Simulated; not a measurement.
Ga(AsMe3)H3 (C3H12AsGa). Charge 0, multiplicity 1. Geometry r2SCAN-D4/def2-SVP, basis def2-TZVP.

| run | HOMO (eV) | LUMO (eV) |
| --- | --- | --- |
| A | -6.57 | 0.07 |
| B | -6.23 | -0.17 |
| C | -9.79 | 2.23 |
| D | -7.48 | 0.47 |
| E | -6.27 | -0.28 |

Question: The runs used PBE, PBE0, r2SCAN, revPBE, ωB97X-V. Estimate which is which.

Answer: A r2SCAN (0 % exact exchange); B revPBE (0 % exact exchange); C ωB97X-V (range-separated); D PBE0 (25 % exact exchange); E PBE (0 % exact exchange). Exact exchange lowers occupied and raises empty levels; among semilocal functionals meta-GGAs tend to open the gap a little, and such runs are hard to tell apart. The gap grows from 5.99 eV (PBE) to 12.02 eV (ωB97X-V).

Time and hardware: 5 timed runs behind this (inputs of 17 atoms) needed 4.4 to 19 s of wall time each (median 9 s), on 2 threads of AMD EPYC 7R13. The hosts were shared with other jobs. The program was a development build.
